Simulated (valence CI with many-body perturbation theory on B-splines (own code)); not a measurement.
Results of a calculation; reference values are marked as such.
## Bh94+: what the settings do

Method: relativistic CI+MBPT: three valence electrons over a frozen Dirac-Fock core [Ne], a basis of 6 s, 6 p, 5 d, 3 f, 1 g functions for each j, with the one-electron correlation potential Σ1, the two-electron term Σ2, the three-electron term Σ3, Breit, model QED; selected CI, second order for the rest, scaled by the run's own slope (own B-spline code, finite nucleus).

The last digits are not significant, and no measured levels were compared; by estimate large intervals hold to a few tenths of a per cent, small ones and those within an open d or f shell to about a per cent.

The reference run has the lowest level (3s^2 3p1/2) J=1/2 and an ionisation energy of 17264.6 eV. Its largest variational space holds 2878 state functions.

Levels are named by their leading jj configuration (3d3/2^4 stands for four electrons in 3d with j = 3/2), which in mixed levels can hold well under half, so a name can repeat and another be missing. Letters in brackets count levels of one name in rising energy.

Changed runs:
A. orbitals per symmetry with explicit Σ2 and valence Breit (the others get mean screening factors) 5 → 1; three-electron term on → off
B. logarithmic knot step 0.27 → 0.33
C. size limit of the variational space 10000 → 1500; Breit term on → off; second order for the rest on → off
D. scale of Σ1 1 → 0 (bad on purpose)

Excitation energies of the reference run in cm⁻¹, and shifts in cm⁻¹:

| Level | Reference | A | B | C | D |
| --- | --- | --- | --- | --- | --- |
| (3s 3p1/2^2) J=1/2 | 2521630 | +56 | +5.8 | -150514 | +3719 |
| (3s^2 3p3/2) J=3/2 | 18868600 | +37 | -13 | +206433 | -5035 |
| (3s 3p1/2 3p3/2) J=3/2 [a] | 20950700 | -427 | -7.8 | +65589 | -1349 |
| (3s 3p1/2 3p3/2) J=5/2 | 21197900 | -801 | -7.7 | +87067 | -1347 |
| (3s 3p1/2 3p3/2) J=3/2 [b] | 21372700 | -266 | -11 | +114643 | -1473 |
| (3s 3p1/2 3p3/2) J=1/2 | 21592000 | -81 | -7.7 | +63167 | -1355 |
| (3s^2 3d3/2) J=3/2 | 22004000 | +430 | -14 | +169383 | -1640 |
| (3s 3p1/2 3d3/2) J=3/2 [a] | 23640000 | -70 | -11 | +51874 | +1953 |
| (3s 3p1/2 3d3/2) J=5/2 | 23907600 | -368 | -11 | +90122 | +1931 |
| (3p1/2^2 3p3/2) J=3/2 | 23947000 | -38 | -5.5 | -23216 | +2155 |
| (3s 3p1/2 3d3/2) J=1/2 | 24300700 | +484 | -11 | +61046 | +1916 |
| (3s 3p1/2 3d3/2) J=3/2 [b] | 24503500 | +588 | -8.6 | +31750 | +2026 |
| Ionisation energy (eV) | 17264.6 | +0.088 | -0.0028 | +42.8 | -1.7 |

Cost: 5 timed runs behind this needed 5.3 to 8 s of wall time each (median 7 s), on one thread of Arm Neoverse V2. The hosts were shared, so the times are rough.
